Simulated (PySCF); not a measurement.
Atom-mapped SMILES (the numbers label the heavy atoms): `[NH2:1][c:2]1[cH:3][cH:4][cH:5][c:6]([F:7])[cH:8]1` (H(Xn): hydrogen on atom n).

GIAO PBE0/pcSseg-1 shifts (PySCF 2.14.0 with density-fitted response routines, gas phase, non-relativistic, equivalent atoms averaged), each against references optimised in the same way as the molecule (NH3, TMS, CFCl3).

On the GFN2-xTB geometry: N1 77.8, C6 174.6, C2 153.8, C4 136.5, C3 111.8, C5 108.9, C8 103.8, F7 -116.1, H(C4) 7.35, H(C5) 6.55, H(C3) 6.42, H(C8) 6.40, H(N1) 3.51 ppm.

What changes on the PBE0-D3(BJ)/def2-SVP geometry?

## Answers


```csv
atoms,δ (ppm),change
N1,77.3,-0.5
C6,172.0,-2.6
C2,153.1,-0.7
C4,136.3,-0.2
C3,111.4,-0.4
C5,108.2,-0.7
C8,103.4,-0.4
F7,-111.4,+4.7
H(C4),7.14,-0.21
H(C5),6.39,-0.16
H(C3),6.25,-0.17
H(C8),6.20,-0.20
H(N1),3.16,-0.35
```

Unscaled 19F shifts against computed CFCl3 carry errors that often reach 10 to 50 ppm.

Bonds between heavy atoms that differ most (equivalent bonds averaged): C6–F7 1.353 → 1.334 Å, C2–C3 1.397 → 1.408 Å, C3–C4 1.380 → 1.390 Å, C8–C2 1.395 → 1.405 Å, C4–C5 1.385 → 1.394 Å. Mean change of bonds to hydrogen: N–H +0.004 Å, C–H +0.013 Å.

Run times: of two timed runs behind this (PBE0/pcSseg-1 NMR shielding; inputs of 14 atoms), the shorter needed 19 s of wall time and the longer 20 s, on one thread (processor not recorded).
